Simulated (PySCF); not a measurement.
Highest harmonic wavenumber (cm⁻¹) of eight molecules of H, C, N, O, S and their like: PBE-D3(BJ) beside PBE0-D3(BJ), computed with PySCF for isolated molecules in the bases named; differences from unrounded values. The eight are the first of their class met in an unordered collection, after screening for sound electronic states; none was chosen by its value. Each level has its own optimised geometry.

| molecule | basis | PBE0-D3(BJ) | PBE-D3(BJ) | difference |
|---|---|---|---|---|
| disulfane (H2S2), SMILES SS | def2-TZVP | 2666 | 2553 | -113 |
| C2H6O2, SMILES OCCO | def2-SVP | 3912 | 3740 | -172 |
| C5H6O2, SMILES C#C[C@@H]1[C@H](O)[C@@H]1O | def2-SVP | 3802 | 3576 | -226 |
| C6H6O, SMILES C1=C[C@H]2C=C[C@@H]1O2 | def2-SVP | 3279 | 3188 | -91 |
| 4H-1,3,5-oxadiazine (C3H4N2O), SMILES C1=NCN=CO1 | def2-SVP | 3207 | 3103 | -103 |
| C₅H₆O₂, SMILES C1(CC#C)OCO1 | def2-SVP | 3491 | 3409 | -82 |
| C4H2N2, SMILES C#C/C=N/C#N | def2-SVP | 3480 | 3397 | -82 |
| C₆H₆O, SMILES O1CC=CC1=C=C | def2-SVP | 3279 | 3187 | -92 |

PBE-D3(BJ) lies below PBE0-D3(BJ) in 8 and above it in 0 of the eight; the mean signed difference is -120 and the largest -226 cm⁻¹.
